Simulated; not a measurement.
Species: neutral germanium. Configuration: [Ar] 3d10 4s1 4p2 4d1 (not the ground configuration). Method: Dirac Kohn-Sham, PBE, spin-unpolarised, spherical densities, finite nucleus; open shells are shared between the two j in proportion to 2j + 1; Fermi nuclear charge, rms radius 4.0742 fm; computed with a radial shooting solver on a logarithmic mesh with Libxc functionals.

X-ray form factor f0, the Fourier transform of the density (f0(0) = 32):

| sin(theta)/lambda (1/angstrom) | f0 (electrons) |
|---|---|
| 0.05 | 30.696 |
| 0.1 | 29.071 |
| 0.15 | 27.291 |
| 0.2 | 25.481 |
| 0.25 | 23.752 |
| 0.3 | 22.108 |
| 0.4 | 19.019 |
| 0.5 | 16.207 |
| 0.6 | 13.765 |
| 0.8 | 10.172 |
| 1 | 8.053 |
| 1.25 | 6.627 |
| 1.5 | 5.775 |
| 2 | 4.441 |

Run time: the calculation behind this took 0.1 s of wall time on one thread (processor not recorded).
